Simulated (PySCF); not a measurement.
Compound: PhOCH2F, C7H7FO.
Atom-mapped SMILES: `[F:1][CH2:2][O:3][c:4]1[cH:5][cH:6][cH:7][cH:8][cH:9]1` (hydrogens: H10, H11 on C2; H12 on C5; H13 on C6; H14 on C7; H15 on C8; H16 on C9)

All values: wB97X-D/pcSseg-2 (PySCF, non-relativistic), on one gas-phase PBE0-D3(BJ)/def2-TZVP geometry that isn't relaxed in the solvent. The solvent is an IEF-PCM continuum (van der Waals radii × 1.2). Only the electrostatic response of the medium enters.

Gas phase at wB97X-D/pcSseg-2: HOMO -8.63 eV, LUMO 1.33 eV, dipole 1.59 D.

Task: What does the continuum do to the energy, the frontier levels and the dipole at wB97X-D/pcSseg-2 in chloroform?

Result: 
| solvent | ε | E(solvent) − E(gas) (kcal/mol) | polarisation term (kcal/mol) | distortion of the solute (kcal/mol) | HOMO (eV) | LUMO (eV) | dipole (D) |
| --- | --- | --- | --- | --- | --- | --- | --- |
| chloroform | 4.711 | -3.51 | -3.85 | 0.34 | -8.63 | 1.35 | 1.90 |

The first energy column is the sum of the next two and covers electrostatics alone.

Task: Which radius a makes the point-dipole formula ΔE = −[(ε − 1)/(2ε + 1)]·μ²/a³ give the value in chloroform, with the gas-phase dipole?

Result: μ = 0.627 au and |ΔE| = 0.00559 Eh give a = 1.55 Å; the farthest nucleus lies 3.61 Å from the centroid of the nuclei, so such a sphere wouldn't even hold the nuclei. The formula assumes a rigid point dipole at the centre of a sphere.

Shape of the structure used: `[F:1][CH2:2][O:3][c:4]1[cH:5][cH:6][cH:7][cH:8][cH:9]1`: F1–C2–O3–C4 -79°, C2–O3–C4–C5 19°.

Note: wB97X-D ran without an empirical dispersion term, which enters the total energy and its gradient alone.

Time and hardware: of two timed runs behind this (wB97X-D/pcSseg-2 NMR shielding; inputs of 16 atoms), the shorter took 3.3 min of wall time and the longer 4.1 min, on 2 threads of Intel Xeon at 2.5 GHz. The hosts were shared, so the times are rough.
